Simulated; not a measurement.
Coupled-cluster diagnostics for the cluster CuO2⁻ (the lowest singlet isomer of a short search).

Geometry of the singlet (r2SCAN-D4/def2-TZVPD):

```xyz
3

Cu    0.0037    0.0443    0.1257
O    -0.8483   -1.3706    0.4369
O     0.8445    1.3263   -0.5626
```

Correlated methods freeze 11 core orbitals. The structure comes from a short search, and lower isomers may exist.

Geometry of the charge -1 triplet (r2SCAN-D4/def2-TZVPD):

```xyz
3

Cu    0.000   -0.001    0.001
O     1.277   -0.756   -0.790
O    -1.278    0.757    0.789
```

Geometry of the charge -1 quintet (r2SCAN-D4/def2-TZVPD):

| atom | x (Å) | y (Å) | z (Å) |
| --- | --- | --- | --- |
| Cu1 | -0.359 | 0.593 | -0.197 |
| O2 | 1.317 | 0.508 | 0.447 |
| O3 | -0.957 | -1.101 | -0.250 |

(1) Estimate the CCSD(T) correlation energy, the shares of MP2 and (T), T1 and the reference's ⟨S²⟩ for: charge -1, singlet, own geometry in def2-TZVPPD; charge -1, triplet, own geometry in def2-TZVPPD; charge -1, quintet, own geometry in def2-TZVPPD; charge 0, doublet, vertical in def2-TZVPPD; and the rough time on 4 threads of Arm Neoverse V1 on a shared host.

## Answers

(1) 
| state | basis | correlation (eV) | MP2 share (%) | (T) share (%) | T1 | ⟨S²⟩ (pure) | wall time | remarks |
| --- | --- | --- | --- | --- | --- | --- | --- | --- |
| charge -1, singlet, own geometry | def2-TZVPPD | -29.920 | 104.4 | 6.9 | 0.046 | 0.00 (0.00) | 50 s | flagged by the program, restricted SCF unstable |
| charge -1, triplet, own geometry | def2-TZVPPD | -25.942 | 95.3 | 4.6 | 0.091 | 2.43 (2.00) | 64 s | large T1, spin-contaminated |
| charge -1, quintet, own geometry | def2-TZVPPD | -22.697 | 95.6 | 3.7 | 0.048 | 6.02 (6.00) | 24 s | – |
| charge 0, doublet, vertical | def2-TZVPPD | -22.697 | 95.3 | 4.2 | 0.134 | 1.77 (0.75) | 36 s | large T1, spin-contaminated |
Customary marks for T1 are 0.02 (closed shells), 0.045 (open shells) and about 0.05 (3d metals). T1 exceeds 0.02 in 4 of 4 rows and 0.045 in 4; the higher it lies, the less the single-reference result can be trusted.
